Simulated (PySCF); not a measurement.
**How good is the calculation?**

Bonds (- single, = double, # triple, : aromatic): N1-C2 1.382 Å, C2:C3 1.393 Å, C3:C4 1.382 Å, C4:C5 1.387 Å, C5:N6 1.329 Å, N6:C7 1.322 Å, C7:C2 1.399 Å. N1 carries H8, H9; C3 carries H10; C4 carries H11; C5 carries H12; C7 carries H13.

Published estimates (parent shift plus substituent increments) and measurements: δ 13C C2 145.1; C5 139.0; C7 137.9; C4 124.5; C3 121.5; δ 1H H13 8.08; H12 7.99; H11 7.05; H10 6.97 ppm (estimated from measurements, as parent shift plus tabulated substituent increment; solution, not stated per compound (mostly CDCl3 or CCl4); Pretsch, Buehlmann, Badertscher, Structure Determination of Organic Compounds, 4th ed. (2009)).

[PySCF: PBE0-D3(BJ)/def2-TZVP structure; NMR shieldings at B97-2/pcSseg-2/GIAO; single conformer; in vacuum; non-relativistic Hamiltonian; averaged over atoms made equivalent by symmetry, fast rotation or ring inversion]

Q: What does the calculation give, and how does it compare?

A: 
Reference values: estimated from measurements, as parent shift plus tabulated substituent increment (solution, not stated per compound (mostly CDCl3 or CCl4); Pretsch, Buehlmann, Badertscher, Structure Determination of Organic Compounds, 4th ed. (2009)).
| atoms | quantity | reference | computed | computed, scaled |
| --- | --- | --- | --- | --- |
| C2 | δ 13C | 145.1 | 149.1 | 141.8 |
| C5 | δ 13C | 139.0 | 146.6 | 139.4 |
| C7 | δ 13C | 137.9 | 143.4 | 136.3 |
| C4 | δ 13C | 124.5 | 129.3 | 122.7 |
| C3 | δ 13C | 121.5 | 124.1 | 117.6 |
| H13 | δ 1H | 8.08 | 8.34 | 7.96 |
| H12 | δ 1H | 7.99 | 8.26 | 7.89 |
| H11 | δ 1H | 7.05 | 7.14 | 6.84 |
| H10 | δ 1H | 6.97 | 6.93 | 6.64 |

Computed shifts are σ(ref) − σ with the named reference compound (TMS for H and C) calculated as an isolated molecule at the same level. The measured values may be among those fitted. Shieldings were converted by linear fits to measured shifts (mostly CDCl3, TMS scale, for H and C): 13C: δ = 176.83 − 0.965σ (rms 2.0 ppm, 507 shifts, 2.1 ppm with the 1 outlier that the fit left out); 1H: δ = 29.81 − 0.938σ (rms 0.14 ppm, 293 shifts, 0.16 ppm with the 4 outliers that the fit left out). Occasional misses reach two or three times the rms, and more in compound classes unlike the fitted ones. Hydrogens on heteroatoms aren't scaled, only referred to computed TMS.

Q: How far are the unscaled 13C shifts from the references?

A: Mean signed difference +4.90 ppm, mean absolute 4.90 ppm over 5 comparisons; the largest is +7.6 ppm at C5 (aromatic CH next to a ring nitrogen).

Q: How far are the unscaled 1H shifts from the references?

A: Mean signed difference +0.14 ppm, mean absolute 0.16 ppm over 4 comparisons; the largest is +0.27 ppm at H12 (hydrogen on an aromatic CH next to a ring nitrogen).

The B97-2/pcSseg-2 NMR shielding run behind this (13 atoms in its input) needed 49 s of wall time on one thread of Intel Xeon Platinum 8375C, with a peak memory of 1.5 GiB. The host was shared with other jobs.
